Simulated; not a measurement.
Yb4+, configuration [Xe] 4f12.

Method: scalar-relativistic Kohn-Sham, LDA (Slater exchange, Perdew-Wang correlation), spin-unpolarised, spherical densities, point nucleus; computed with a radial shooting solver on a logarithmic mesh with Libxc functionals.

Energy parts (eV):
total: -382259.02
kinetic: 416547.68
electron-nucleus: -937621.80
Hartree: 146492.65
exchange-correlation: -7677.55

Orbitals (lengths in bohr, moments of r in powers of bohr; <r^-3> diverges for s and p1/2):
orbital  occ.  eigenvalue (eV)   <1/r>  <r^-3>
1s          2        -61247.26   80.60       -
2s          2        -10424.94   18.79       -
2p          6        -9197.795   17.25   15960
3s          2        -2394.255   6.938       -
3p          6        -2024.415   6.461    3480
3d         10        -1573.298   6.121   457.5
4s          2        -516.0577   2.942       -
4p          6        -394.3131   2.687   797.4
4d         10        -234.0310   2.381   88.70
5s          2        -103.8612   1.146       -
5p          6         -73.9102  0.9742   115.0
4f         12         -57.5353   1.845   13.74
5d          0         -38.7524  0.6962   7.462
6s          0         -34.3311  0.4921       -
6p          0         -26.6144  0.4207   24.13
5f          0         -16.0122  0.3496  0.4670

The highest occupied level is 4f at -57.535 eV. The density falls to 0.001 e/bohr^3 at r = 2.92 bohr. Summed over all electrons, <r^2> = 29.52 bohr^2, which gives a Langevin (diamagnetic) susceptibility term of -23.4 x 10^-6 cm^3/mol.

Run time: the run behind this took 0.12 s (wall time) on one thread (processor not recorded).
